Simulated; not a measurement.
All-electron atom: Th5+ in [Hg] 6p5.

Calculated with a radial shooting solver on a logarithmic mesh with Libxc functionals: Dirac Kohn-Sham, PBE, spin-unpolarised, spherical densities, point nucleus; open shells fill j = l - 1/2 first.

Energy parts (hartree):
| part | energy |
|---|---|
| total | -26531.9838 |
| kinetic | 32185.0915 |
| electron-nucleus | -68037.2986 |
| Hartree | 9778.2928 |
| exchange-correlation | -458.0695 |

Orbitals (lengths in bohr, moments of r in powers of bohr; r(90%) holds 90 % of the orbital's charge):
| orbital | occ. | eigenvalue (hartree) | r(90%) | <1/r> | <r^2> |
|---|---|---|---|---|---|
| 1s1/2 | 2 | -4037.458 | 0.0260 | 118.3 | 0.0002780 |
| 2s1/2 | 2 | -749.2538 | 0.0923 | 29.75 | 0.004113 |
| 2p1/2 | 2 | -721.8473 | 0.0801 | 29.64 | 0.002849 |
| 2p3/2 | 4 | -595.6168 | 0.0933 | 22.21 | 0.004017 |
| 3s1/2 | 2 | -189.0477 | 0.224 | 10.84 | 0.02660 |
| 3p1/2 | 2 | -176.6411 | 0.216 | 10.74 | 0.02397 |
| 3p3/2 | 4 | -147.7272 | 0.241 | 8.775 | 0.03013 |
| 3d3/2 | 4 | -127.9989 | 0.216 | 8.678 | 0.02268 |
| 3d5/2 | 6 | -122.0695 | 0.223 | 8.274 | 0.02432 |
| 4s1/2 | 2 | -48.82717 | 0.475 | 4.639 | 0.1241 |
| 4p1/2 | 2 | -43.28392 | 0.479 | 4.525 | 0.1243 |
| 4p3/2 | 4 | -35.83145 | 0.529 | 3.851 | 0.1524 |
| 4d3/2 | 4 | -26.97811 | 0.540 | 3.668 | 0.1530 |
| 4d5/2 | 6 | -25.60046 | 0.556 | 3.526 | 0.1621 |
| 4f5/2 | 6 | -13.98937 | 0.572 | 3.249 | 0.1588 |
| 4f7/2 | 8 | -13.63809 | 0.580 | 3.195 | 0.1634 |
| 5s1/2 | 2 | -12.09367 | 0.985 | 2.038 | 0.5439 |
| 5p1/2 | 2 | -9.98524 | 1.04 | 1.925 | 0.5954 |
| 5p3/2 | 4 | -8.27484 | 1.15 | 1.679 | 0.7303 |
| 5d3/2 | 4 | -5.19325 | 1.33 | 1.457 | 0.9407 |
| 5d5/2 | 6 | -4.94037 | 1.37 | 1.406 | 0.9986 |
| 6s1/2 | 2 | -3.33483 | 2.11 | 0.8863 | 2.503 |
| 6p1/2 | 2 | -2.69865 | 2.33 | 0.7998 | 3.019 |
| 6p3/2 | 3 | -2.37053 | 2.57 | 0.7110 | 3.680 |

The highest occupied level is 6p3/2 at -64.505 eV. Summed over all electrons, <r^2> = 42.48 bohr^2, which gives a Langevin (diamagnetic) susceptibility term of -33.6 x 10^-6 cm^3/mol. For comparison, the ionisation energy in NIST's Atomic Spectra Database is 69 eV (theoretical). In exact Kohn-Sham theory the highest level is minus the ionisation energy, but local and semilocal functionals leave it too shallow, through self-interaction and a potential that decays too fast; potentials with the right tail come closer. The density falls to 0.001 e/bohr^3 at r = 3.36 bohr.

Beside tabulated values, note that spin-unpolarised runs miss the spin-polarisation part of the exchange energy of open shells.

Time and hardware: the run behind this took 0.16 s of wall time on one thread (processor not recorded).
